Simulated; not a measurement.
Values are calculated unless marked as measured or tabulated.
All-electron atom: Mn+ in [Ar] 3d5 4s1.

Code: a radial shooting solver on a logarithmic mesh with Libxc functionals. Model: Dirac Kohn-Sham, LDA (Slater exchange, Perdew-Wang correlation), spin-unpolarised, spherical densities, finite nucleus; open shells fill j = l - 1/2 first; Fermi nuclear charge, rms radius 3.7057 fm.

Energy parts (hartree):
| part | energy |
|---|---|
| total | -1155.84927 |
| kinetic | 1170.11242 |
| electron-nucleus | -2756.60932 |
| Hartree | 480.21480 |
| exchange-correlation | -49.56717 |

Orbitals (lengths in bohr, moments of r in powers of bohr; <r^-3> diverges for s and p1/2; r(max) is where P^2 peaks):
orbital,occ.,eigenvalue (hartree),<r^2>,<r^-3>,r(max),<r^4>,small-component weight
1s1/2,2,-235.9868,0.005005,-,0.03994,0.00006440,8.04e-03
2s1/2,2,-27.56530,0.09263,-,0.2330,0.01502,1.46e-03
2p1/2,2,-23.68992,0.07420,-,0.1867,0.01127,1.44e-03
2p3/2,4,-23.30757,0.07586,408.4,0.1891,0.01173,1.42e-03
3s1/2,2,-3.44145,0.8422,-,0.7368,1.156,3.15e-04
3p1/2,2,-2.33734,0.9558,-,0.7469,1.616,2.78e-04
3p3/2,4,-2.29036,0.9756,50.49,0.7541,1.684,2.73e-04
3d3/2,4,-0.56054,1.854,4.168,0.7564,9.190,1.68e-04
3d5/2,1,-0.55610,1.872,4.098,0.7590,9.375,1.67e-04
4s1/2,1,-0.44676,8.846,-,2.367,124.4,3.72e-05

The highest occupied level is 4s1/2 at -12.157 eV. For comparison, the ionisation energy in NIST's Atomic Spectra Database is 15.640 eV (measured). In exact Kohn-Sham theory the highest level is minus the ionisation energy, but local and semilocal functionals leave it too shallow, through self-interaction and a potential that decays too fast; potentials with the right tail come closer.

Beside tabulated values, note that spin-unpolarised runs miss the spin-polarisation part of the exchange energy of open shells.

Run time: the calculation behind this needed 0.09 s (wall time) on one thread (processor not recorded).
